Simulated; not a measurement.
Reactions of `NBOCF`.

Computed with an electronic-structure code on PBE0-D4/def2-TZVP structures; ΔE is electronic, products minus reactants. CCSD(T)/CBS adds triple-zeta CCSD(T) − MP2 to the extrapolated MP2 energy (def2 sets, frozen cores). This one scheme is used for every species. One conformer a species, not always the lowest.

```tsv
reaction	CCSD/CBS(def2) (eV)	CCSD(T)/CBS(def2) (eV)
`NBOCF` + `CCO` → `CCOCF` + `NBO`	-0.20	-0.20
`NBOCF` + `NC(S)CS` → `NBC(N)S` + `FCOCS`	1.75	1.74
`NBOCF` + `[SiH3]BCl` → `BN` + `FCO[SiH2]BCl`	0.32	0.32
`NBOCF` + `C=N` → `N=CBN` + `OCF`	1.13	1.11
`NBOCF` + `O[SiH]([SiH3])CCl` → `FCOB[SiH3]` + `N[SiH](O)CCl`	0.73	0.73
`NBOCF` + `CBN` → `CBNBN` + `OCF`	0.38	0.37
`NBOCF` + SiH₄ → `FCOB[SiH3]` + NH₃	1.54	1.52
`NBOCF` + `[SiH3]CC[SiH2]Cl` → `NBC[SiH2]Cl` + `FCOC[SiH3]`	1.49	1.47
`NBOCF` + `FC#C[SiH3]` → `FBOCF` + `NC#C[SiH3]`	-1.16	-1.15
`NBOCF` + `CC=N` → `N=CBN` + `COCF`	1.81	1.79
```

Largest T1 diagnostic: 0.014, for `FCOB[SiH3]`.

Wall times of runs on species here: PBE0-D4/def2-TZVP vibrational analysis (21 runs), 7.5 s to 3.7 min each. They ran on 2 to 4 threads of various AMD EPYC, Arm Neoverse and Intel Xeon processors (where recorded). Some shared hosts; development build.
